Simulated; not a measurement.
Reactions of CH₈BNOSi (`CNB[SiH2]O`).

Gas-phase electronic energies from the program, PBE0-D4/def2-TZVP geometries. CBS: MP2 limit from def2 TZ/QZ plus the TZ coupled-cluster correction, frozen cores. This one scheme is used for every species. For Ge outer-core shells are correlated without core-valence functions, which leaves a few kJ/mol of doubt a bond. Scalar relativity is left out up to krypton. Each species was taken in one conformer, which may not be the lowest. Close contacts that the SMILES don't draw, and that count in the energies: H···B 1.34 Å in `BB[SiH2]O`.

| reaction | CCSD(T)/CBS(def2) (kcal/mol) |
| --- | --- |
| `CNB[SiH2]O` → `B[SiH2]C(N)O` | 82.5 |
| `CNB[SiH2]O` + H₂ → `BNC` + silanol | -9.7 |
| `CNB[SiH2]O` + `CBF` → `CB(F)[SiH2]O` + `BNC` | 2.9 |
| `CNB[SiH2]O` + H₂O → `O[SiH2]O` + `BNC` | -31.9 |
| `CNB[SiH2]O` + `BCCl` → `BC[SiH2]O` + `CNBCl` | ? |
| `CNB[SiH2]O` + `C[Si](O)(O)F` → `CO[Si](C)(O)F` + `NB[SiH2]O` | 7.2 |
| `CNB[SiH2]O` + `BC[SiH2]Cl` → `BB[SiH2]O` + `CNC[SiH2]Cl` | ? |
| `CNB[SiH2]O` + `N[BH][GeH3]` → `CNBN` + `O[SiH2][BH][GeH3]` | 14.5 |
| `CNB[SiH2]O` + `CCN[SiH2]Cl` → `CCBNC` + `O[SiH2]N[SiH2]Cl` | ? |
| `CNB[SiH2]O` + CH₃SH → `CSB[SiH2]O` + CH₃NH₂ | 9.6 |

Question: Fill in the missing values. (Best estimate.)

Answer: Computed: `CNB[SiH2]O` + `BCCl` → `BC[SiH2]O` + `CNBCl`: -48.0 kcal/mol; `CNB[SiH2]O` + `BC[SiH2]Cl` → `BB[SiH2]O` + `CNC[SiH2]Cl`: +55.2 kcal/mol; `CNB[SiH2]O` + `CCN[SiH2]Cl` → `CCBNC` + `O[SiH2]N[SiH2]Cl`: -39.2 kcal/mol.

Largest T1 diagnostic: 0.014, for `CSB[SiH2]O`.

Wall times of runs on species here (2 to 15 atoms): PBE0-D4/def2-TZVP relaxation (27 runs), 0.15 to 72 s each on 2 to 4 threads, plus one NVIDIA H100 GPU for 2 of the runs; PBE0-D4/def2-TZVP vibrational analysis (21 runs), 0.15 s to 4.8 min each on 2 to 4 threads, plus one NVIDIA H100 GPU for one of the runs. They ran on various AMD EPYC, Arm Neoverse and Intel Xeon processors (where recorded). Some hosts and some GPUs were shared, so the times are rough. The program was a development build.
